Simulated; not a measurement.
Values are calculated unless marked as measured or tabulated.
U+, 91 electrons, occupied as [Rn] 5f3 7s2 (the NIST ground configuration).

Code: a radial shooting solver on a logarithmic mesh with Libxc functionals. Model: Dirac Kohn-Sham, PBE, spin-unpolarised, spherical densities, point nucleus; open shells fill j = l - 1/2 first.

Energy parts (Ry):
| part | energy |
|---|---|
| total | -56165.4539 |
| kinetic | 68935.5556 |
| electron-nucleus | -145043.6464 |
| Hartree | 20899.5868 |
| exchange-correlation | -956.9499 |

Orbitals (lengths in bohr, moments of r in powers of bohr; r(max) is where P^2 peaks):
orbital,occ.,eigenvalue (Ry),r(max),small-component weight
1s1/2,2,-8514.245,0.008110,1.28e-01
2s1/2,2,-1590.440,0.04851,3.01e-02
2p1/2,2,-1533.173,0.03464,3.02e-02
2p3/2,4,-1251.684,0.04358,2.55e-02
3s1/2,2,-401.8177,0.1369,1.03e-02
3p1/2,2,-375.8894,0.1268,1.03e-02
3p3/2,4,-311.0280,0.1446,8.89e-03
3d3/2,4,-270.1619,0.1112,8.79e-03
3d5/2,6,-257.0115,0.1159,8.44e-03
4s1/2,2,-102.7545,0.3049,3.74e-03
4p1/2,2,-91.09106,0.3009,3.64e-03
4p3/2,4,-74.18279,0.3354,3.11e-03
4d3/2,4,-55.66455,0.3232,2.90e-03
4d5/2,6,-52.55710,0.3331,2.77e-03
4f5/2,6,-28.22712,0.2835,2.43e-03
4f7/2,8,-27.41776,0.2878,2.38e-03
5s1/2,2,-23.20893,0.6342,1.20e-03
5p1/2,2,-18.69221,0.6529,1.10e-03
5p3/2,4,-14.69926,0.7248,9.23e-04
5d3/2,4,-8.10932,0.7842,7.30e-04
5d5/2,6,-7.51822,0.8078,6.91e-04
6s1/2,2,-4.03190,1.352,2.92e-04
6p1/2,2,-2.72857,1.477,2.32e-04
6p3/2,4,-2.07125,1.668,1.79e-04
5f5/2,3,-0.79509,1.054,2.98e-04
5f7/2,0,-0.73332,1.076,2.83e-04
7s1/2,2,-0.72705,3.309,4.64e-05
6d3/2,0,-0.66432,2.265,7.74e-05
6d5/2,0,-0.61863,2.369,7.02e-05
7p1/2,0,-0.47814,3.956,3.11e-05
7p3/2,0,-0.40338,4.467,2.54e-05

The highest occupied level is 7s1/2 at -9.892 eV. The configuration is held as typed, so some empty levels lie below it. The density falls to 0.001 e/bohr^3 at r = 4.98 bohr. Summed over all electrons, <r^2> = 83.93 bohr^2, which gives a Langevin (diamagnetic) susceptibility term of -66.5 x 10^-6 cm^3/mol.

The calculation behind this took 0.26 s (wall time) on one thread (processor not recorded).
